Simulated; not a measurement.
System: AlPOH$_{6}$, charge 0, singlet. AlPOH6 (SMILES P.[OH][AlH2]).
B3LYP-D3(BJ)/def2-TZVP minimum from the program:
```
Al
O 1 1.7251
H 2 0.9577 1 121.86
H 1 1.5831 2 115.51 3 160.55
H 1 1.5897 4 121.32 2 155.78
P 1 2.6110 4 95.84 5 103.49
H 6 1.4082 1 116.43 4 60.30
H 6 1.4092 7 98.12 1 -128.85
H 6 1.4096 7 98.27 8 -99.50
```

Wanted: atomisation energy (electronic, to ground-state atoms), in kcal/mol. Radicals and triplets start from unrestricted determinants; spin-orbit coupling is neglected. CBS(X,Y): correlation extrapolated as X^-3, Hartree-Fock from the larger set. A bracket is a step between two methods taken in the basis named. Functionals run without relativity, which enters their misses. Double hybrids freeze cores in their MP2 part. '+ core + X2C': CCSD(T) terms for core correlation (cc-pwCVTZ, 1s frozen past Ne) and scalar relativity (cc-pVTZ-DK). Where a partner has so few electrons that a lower coupled-cluster level is exact, that level stands in.

CCSD(T)/CBS(cc-pV(T+d)Z,cc-pV(Q+d)Z) + [CCSDT(Q) - CCSD(T)]/cc-pV(D+d)Z + core + X2C gives 620.9 kcal/mol.

Problem. What does PBE/def2-TZVPD give here, and how do the other levels compare?

Solution. PBE gives 609.8 kcal/mol, 11.1 kcal/mol below it. Differences of the others: r2SCAN/def2-TZVPD -5.5; B3LYP/def2-TZVPD -7.2; PBE0/def2-TZVPD -18.2; wB97M-V/def2-TZVPD -0.2; B2PLYP/def2-TZVPD -13.6; CCSD(T)/CBS(cc-pV(T+d)Z,cc-pV(Q+d)Z) + core + X2C -0.7 kcal/mol. Nearer than PBE: r2SCAN/def2-TZVPD, B3LYP/def2-TZVPD, wB97M-V/def2-TZVPD, CCSD(T)/CBS(cc-pV(T+d)Z,cc-pV(Q+d)Z) + core + X2C.
